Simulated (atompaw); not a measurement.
**zirconium (Zr): PAW (atompaw) pseudisation with PBE, scalar-relativistic reference atom.**

atompaw 4.2.0.5 input, output lines left out:

```
Zr 40
GGA-PBE scalarrelativistic loggrid 1500 logderivrange -6 5 276
5 5 4 0 0 0
5 0 1.5
5 1 0
4 2 2
0 0 0
c
c
c
v
v
c
c
v
v
c
v
2
2.35 1.95 1.70 1.45
n
n
y
1.5
n
custom polynom vanderbiltortho besselshape
3 0 ultrasoft
2.15
2.35
2.20
2.10
2.35
2.35
```

All-electron outer shells of the reference configuration (PBE, scalar-relativistic, ld1.x):

```tsv
shell	level (eV)	outermost node (bohr)	outermost maximum (bohr)
3d	-177.89	–	0.35
4s	-57.69	0.55	1.08
4p	-35.65	0.56	1.17
5s	-7.11	1.46	3.08
4d	-6.66	0.58	1.59
5p	-3.77	1.69	3.90
```

Does the generator finish with these settings?

Yes, a potential is produced.

Estimate the cutoffs (Ry, on a coarse ladder) from which the occupation-weighted sum of valence levels, in a spherical-Bessel basis at the reference potential, stays within 10 and 1 mRy of its value at 400 Ry.

18 Ry and 30 Ry.

Does the potential have ghost states?

No extra level below or beside the all-electron valence levels (s, p, d, f tested).

Is the overlap operator S = 1 + Σ q|β⟩⟨β| positive definite (Bessel basis up to 400 Ry)?

Yes: its lowest eigenvalue is 0.74 (s channel).

Timing: the atompaw run behind this took 3 s of wall time on one thread (processor not recorded).
